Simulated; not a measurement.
Question: Species: Cf IX. Configuration: [Rn] 5f4. Calculated with a radial shooting solver on a logarithmic mesh with Libxc functionals: scalar-relativistic Kohn-Sham, PBE, spin-unpolarised, spherical densities, point nucleus. Some entries of the table are withheld. Estimate them.

orbital  occ.  eigenvalue (eV)  <r^2> (bohr^2)
1s          2        -135968.1       0.0002169
2s          2        -26164.97        0.003215
2p          6        -21199.72        0.002992
3s          2        -6838.302         0.02063
3p          6        -5481.843         0.02279
3d         10        -4427.938         0.01909
4s          2        -1903.539         0.09390
4p          6        -1462.003             (1)
4d         10              (2)          0.1210
4f         14              (3)          0.1155
5s          2        -534.9442          0.3838
5p          6        -393.2419          0.4898
5d         10        -255.0742          0.6448
6s          2        -170.2393           1.588
6p          6        -129.5844           2.176
5f          4        -124.6143           1.069
6d          0              (4)           3.325
7s          0         -77.9888           5.667

Answer: 
(1) 4p <r^2> (bohr^2): 0.1118
(2) 4d eigenvalue (eV): -1060.680
(3) 4f eigenvalue (eV): -650.0340
(4) 6d eigenvalue (eV): -89.5044

The run behind this took 0.19 s on one thread (processor not recorded).
